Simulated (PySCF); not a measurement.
Calculation: PySCF with B3LYP-D3(BJ)/def2-TZVP // B3LYP-D3(BJ)/def2-SVP. All species are isolated molecules in the gas phase. One relaxed conformer stands for a flexible species; it need not be the lowest. B3LYP has the VWN-RPA correlation part, as in Gaussian. Excitations are Tamm–Dancoff values on a coarser integration grid. The basis has no diffuse functions, so Rydberg states are missing or too high.

Reference species (SMILES): `c1c(nc2ccccc2c1)B` (neutral, multiplicity 1).

- brightest of the four lowest singlets (TDA) = 4.27 eV
- LUMO = -2.68 eV

Changed species: `c1(B)cnc2c(c1)cccc2`.

Question: What does the change do to the brightest of the four lowest singlets (TDA) and LUMO?

Answer: the brightest of the four lowest singlets (TDA) rises by 0.07 eV, to 4.34 eV; the LUMO rises by 0.05 eV, to -2.63 eV.
